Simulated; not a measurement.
Problem. The rutherfordium ion Rf+, 103 electrons, occupied as [Rn] 5f14 6d1 7s2 (the NIST ground configuration). Calculated with a radial shooting solver on a logarithmic mesh with Libxc functionals: scalar-relativistic Kohn-Sham, LDA (Slater exchange, Perdew-Zunger correlation), spin-polarised, spherical densities, finite nucleus; open shells are filled with parallel spins first (spin-orbit coupling, left out, can overturn this in heavy ions); Fermi nuclear charge, rms radius 5.95 fm (estimated from 0.836 A^(1/3) + 0.57 fm). Some entries of the table are withheld. Estimate them.

orbital,occ.,eigenvalue (eV),<r^2> (bohr^2)
1s down,1,-157541.0,0.0001814
1s up,1,-157541.0,0.0001814
2s up,1,-30966.38,0.002663
2s down,1,-30966.36,0.002663
2p up,3,-24415.68,0.002578
2p down,3,-24415.67,0.002578
3s up,1,-8120.714,0.01715
3s down,1,-8120.709,0.01715
3p up,3,-6350.552,0.01950
3p down,3,-6350.547,0.01950
3d up,5,-5098.036,0.01646
3d down,5,-5098.027,0.01646
4s up,1,-2218.173,0.07727
4s down,1,-2218.161,0.07727
4p up,3,-1643.101,0.09399
4p down,3,-1643.090,0.09399
4d up,5,-1166.059,0.1014
4d down,5,-1166.046,0.1014
4f up,7,-695.9116,0.09410
4f down,7,-695.8999,0.09410
5s up,1,-532.3153,0.3081
5s down,1,-532.2911,0.3081
5p up,3,-344.8122,0.4035
5p down,3,-344.7907,0.4035
5d up,5,-177.8945,0.5376
5d down,5,-177.8694,0.5374
6s up,1,-85.9983,1.454
6s down,1,-85.8270,1.450
6p up,3,-42.1825,2.385
6p down,3,-41.8494,2.374
5f up,7,-26.1130,1.069
5f down,7,-26.0122,1.062
7s up,1,-12.9513,10.07
7s down,1,-12.5204,10.27
6d up,1,-9.9073,(1)
6d down,0,-9.4367,(2)

Solution. 
(1) 6d up <r^2> (bohr^2): 6.901
(2) 6d down <r^2> (bohr^2): 7.039

Cost: the calculation behind this took 0.46 s of wall time on one thread (processor not recorded).
